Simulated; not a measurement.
# Which isomer of C2H3Al2F gives these data?

These gas-phase data were calculated for one isomer of C2H3Al2F at B3LYP-D3(BJ)/6-311G** (harmonic, unscaled wavenumbers; equilibrium rotational constants with average atomic masses):

* rotational constants: 6.306, 2.074, 1.561 GHz
* all wavenumbers above 1500 cm⁻¹: 3094, 3061, 1916

Candidates:

(1) `[F][Al]1[CH]=[CH][AlH]1`, a singlet
(2) `[F][AlH][C]#[C][AlH2]`, a singlet

Problem. Which structure fits?

Solution. Candidate (1). The band at 3094 cm⁻¹ lies where the C–H stretch is expected; (2) has no mode between 2750 and 3290 cm⁻¹.

The same quantities for all candidates:

|  | rotational constants (GHz) | wavenumbers above 1500 cm⁻¹ | E above the lowest, B3LYP-D3(BJ)/6-311G** (kcal/mol) |
| --- | --- | --- | --- |
| (1) | 6.306, 2.074, 1.561 | 3094, 3061, 1916 | 0.0 |
| (2) | 16.99, 0.886, 0.8531 | 2158, 2022, 1977, 1967 | 2.9 |

Harmonic stretches to hydrogen usually lie a few per cent above observed fundamentals. Programs: an electronic-structure code.

Run times: 4 timed runs behind this (inputs of 8 atoms) took 40 s to 4 min of wall time each, on 2 threads of AMD EPYC (Zen 3). The hosts were shared with other jobs. The program was a development build.
